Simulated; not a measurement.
Results of a calculation; reference values are marked as such.
Species: Md57+. Configuration: [Kr] 4d8. Code: a radial shooting solver on a logarithmic mesh with Libxc functionals. Model: non-relativistic Kohn-Sham, TPSS, spin-polarised, spherical densities, point nucleus; open shells are filled with parallel spins first (spin-orbit coupling, left out, can overturn this in heavy ions); meta-GGA in the generalised Kohn-Sham scheme; relativity is left out, which matters for an element this heavy.

Unscreened Slater integrals over Kohn-Sham orbitals (eV). They are taken over the spin-up orbitals.

\begin{tabular}{lr}
integral & value \\ \hline
F0(4d,4d) & 87.240 \\
F2(4d,4d) & 44.547 \\
F4(4d,4d) & 30.427 \\
F0(4d,4p) & 85.010 \\
F2(4d,4p) & 43.375 \\
G1(4d,4p) & 51.897 \\
G3(4d,4p) & 33.798 \\
F0(4d,4s) & 84.206 \\
G2(4d,4s) & 39.193 \\
F0(4p,4p) & 83.289 \\
F2(4p,4p) & 43.440 \\
F0(4p,4s) & 82.555 \\
G1(4p,4s) & 55.292 \\
F0(4s,4s) & 81.908 \\
\end{tabular}

Derived for the open shells (J is the average intra-shell exchange parameter used in DFT+U). 4d: Racah B = F2/49 - 5 F4/441 = 0.5641 eV, C = 35 F4/441 = 2.415 eV, C/B = 4.28, F4/F2 = 0.683, J = (F2 + F4)/14 = 5.355 eV.

Run time: the calculation behind this took 0.14 s (wall time) on one thread (processor not recorded).
